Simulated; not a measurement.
Consider the redistribution: `N[Si](O)(O)[TeH]` + `N=C([SiH3])[SiH2]N` → `N=C([SiH3])[TeH]` + `N[SiH2][Si](N)(O)O`.

Calculated with an electronic-structure code (gas phase, PBE0-D4/def2-TZVP geometries, no zero-point term in ΔE). CBS: MP2 limit from def2 TZ/QZ plus the TZ coupled-cluster correction, frozen cores. Elements past krypton have def2 core potentials. For Te outer-core shells are correlated without core-valence functions, which leaves a few kJ/mol of doubt a bond. Each species was taken in one conformer, which may not be the lowest.

```json
{"species": "`N[Si](O)(O)[TeH]`", "SCS-MP2/def2-QZVPP energy (Eh)": "-764.74893"}
{"species": "`N=C([SiH3])[SiH2]N`", "SCS-MP2/def2-QZVPP energy (Eh)": "-730.29642"}
{"species": "`N=C([SiH3])[TeH]`", "SCS-MP2/def2-QZVPP energy (Eh)": "-652.27086"}
{"species": "`N[SiH2][Si](N)(O)O`", "SCS-MP2/def2-QZVPP energy (Eh)": "-842.74038"}
```

Question: Work out ΔE.

Answer: ΔE = (-652.27086) + (-842.74038) − (-764.74893) − (-730.29642) = 0.03411 Eh = +89.6 kJ/mol. CCSD(T)/CBS gives +87.4 kJ/mol.

Largest T1 diagnostic among the species: 0.013.

In def2-TZVPP, CCSD(T) changes the Hartree–Fock value by −17.8 kJ/mol (the triples alone add −3.1 kJ/mol) and MP2 changes it by −12.9 kJ/mol. From PBE to PBE0 (25 % exact exchange), in def2-TZVPP and without D4, ΔE moves by +10.6 kJ/mol.

Wall times of runs on species here (9 to 14 atoms): PBE0-D4/def2-TZVPP single point (4 runs), 2.8 to 4.3 s each on 2 to 4 threads, plus one NVIDIA H100 GPU for one of the runs; PBE0-D4/def2-TZVP vibrational analysis, 3.4 min on 4 threads. They ran on AMD EPYC 7R13 or Arm Neoverse V1 (where recorded). Some hosts and some GPUs were shared, so the times are rough. The program was a development build.
